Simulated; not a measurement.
```yaml
crystal:
  periodic: [false, false, false]
  atoms:
    - {symbol: As, position_ang: [-0.081295, 1.807166, -0.128222]}
    - {symbol: As, position_ang: [0.506005, -0.579159, -0.159848]}
    - {symbol: Se, position_ang: [-2.153887, 1.917108, 0.737644]}
    - {symbol: Se, position_ang: [2.564928, -0.923914, -1.021042]}
    - {symbol: Se, position_ang: [-0.835762, -2.221201, 0.571467]}
basis:
  gaussian: {orbitals: def2-TZVPD, initial_orbitals: start.molden}
total_charge: -1
magnetization: {spin_polarized: true, initial_magnetization: 1}
hamiltonian: {xc: {name: wB97X-V}}
scf: {omitted_lower_state_checks: [starts]}
output: {orbitals: {seedname: orbitals}}
```

The file start.molden holds the orbitals of an earlier run on this structure, at another level or in another basis.

```sh
$ dft run in.yaml --threads 4 --pin off --events-out ev --progress --plain --max-ram 4787MiB
```

**Question.** Does this run fit into the memory that it is given?

**Answer.** No. It has 279 basis functions, and the program plans for 7 GiB where 5 GiB are given.

Cost: the wB97X-V/def2-TZVPD single point behind this (5 atoms in its input) lasted 2.6 s of wall time on 4 threads of Arm Neoverse V2. The host was shared, and the program was a development build.
